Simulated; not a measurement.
Results of a calculation; reference values are marked as such.
Sc+, 20 electrons, occupied as [Ne] 3s2 3p5.5 3d1.5 4s1 (fractional occupations, a model configuration).

Level of theory: non-relativistic Kohn-Sham, TPSS, spin-polarised, spherical densities, point nucleus; open shells are filled with parallel spins first; meta-GGA in the generalised Kohn-Sham scheme (a radial shooting solver on a logarithmic mesh with Libxc functionals).

Energy parts (eV):
| part | energy |
|---|---|
| total | -20676.785 |
| kinetic | 20657.739 |
| electron-nucleus | -48787.878 |
| Hartree | 8506.921 |
| exchange-correlation | -1053.567 |

Orbitals (lengths in bohr, moments of r in powers of bohr; r(max) is where P^2 peaks):
| orbital | occ. | eigenvalue (eV) | r(max) | <r^4> |
|---|---|---|---|---|
| 1s up | 1 | -4391.656 | 0.04836 | 0.0001350 |
| 1s down | 1 | -4391.461 | 0.04836 | 0.0001350 |
| 2s up | 1 | -480.5445 | 0.2853 | 0.03519 |
| 2s down | 1 | -480.0315 | 0.2852 | 0.03505 |
| 2p up | 3 | -397.3602 | 0.2328 | 0.02857 |
| 2p down | 3 | -396.8432 | 0.2328 | 0.02842 |
| 3s up | 1 | -63.8747 | 0.9293 | 2.898 |
| 3s down | 1 | -61.6615 | 0.9281 | 2.899 |
| 3p up | 3 | -42.5669 | 0.9646 | 4.429 |
| 3p down | 2.5 | -40.3479 | 0.9638 | 4.453 |
| 3d up | 1.5 | -11.3323 | 1.059 | 29.20 |
| 4s up | 1 | -10.2761 | 2.889 | 233.1 |
| 3d down | 0 | -9.2462 | 1.072 | 30.76 |

The highest occupied level is 4s up at -10.276 eV. The density falls to 0.001 e/bohr^3 at r = 4.25 bohr. Spin moment in Bohr magnetons: 3. Virial ratio -V/T = 2.00092. The spin density at the nucleus is 3.051 e/bohr^3 (1s -0.028, 2s -0.204, 3s 0.066, 4s 3.217), a Fermi contact field of 160 T. The electron density at the nucleus is 6189 e/bohr^3. Summed over all electrons, <r^2> = 29.92 bohr^2, which gives a Langevin (diamagnetic) susceptibility term of -23.7 x 10^-6 cm^3/mol.

Time and hardware: the calculation behind this needed 0.16 s of wall time on one thread (processor not recorded).
